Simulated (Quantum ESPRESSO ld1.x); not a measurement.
Species: the protactinium ion Pa34+. Configuration: [Kr] 4d10 4f11. All-electron calculation, scalar-relativistic Kohn-Sham, LDA (Slater exchange, VWN5 correlation), spin-polarised, spherical densities, point nucleus; open shells are filled with parallel spins first. Program: ld1.x of Quantum ESPRESSO 7.5. Some entries of the table are withheld. Estimate them.

orbital  occ.  eigenvalue (Ry)  r(max) (bohr)  <1/r> (bohr^-1)
1s down     1         -8387.12         0.0083            120.6
1s up       1         -8387.12         0.0083            120.6
2s up       1         -1628.98          0.049            28.40
2s down     1         -1628.96          0.049            28.40
2p up       3         -1371.91          0.042            23.82
2p down     3         -1371.90          0.042            23.82
3s up       1         -470.067          0.139            10.49
3s down     1         -469.779          0.139            10.50
3p up       3         -398.449          0.141            9.203
3p down     3         -398.148          0.141            9.208
3d up       5         -335.667          0.116            8.553
3d down     5         -335.428          0.116            8.557
4s up       1         -175.368          0.306            4.674
4s down     1         -174.957          0.306            4.670
4p up       3         -151.295          0.327            4.152
4p down     3         -150.911          0.327            4.147
4d up       5         -127.122          0.327            3.796
4d down     5         -126.744          0.327            3.791
4f up       7         -102.008            (1)            3.505
4f down     4         -101.583            (2)            3.501

Answer. 
(1) 4f up r(max) (bohr): 0.278
(2) 4f down r(max) (bohr): 0.278

Timing: the calculation behind this took 0.83 s on one thread (processor not recorded).
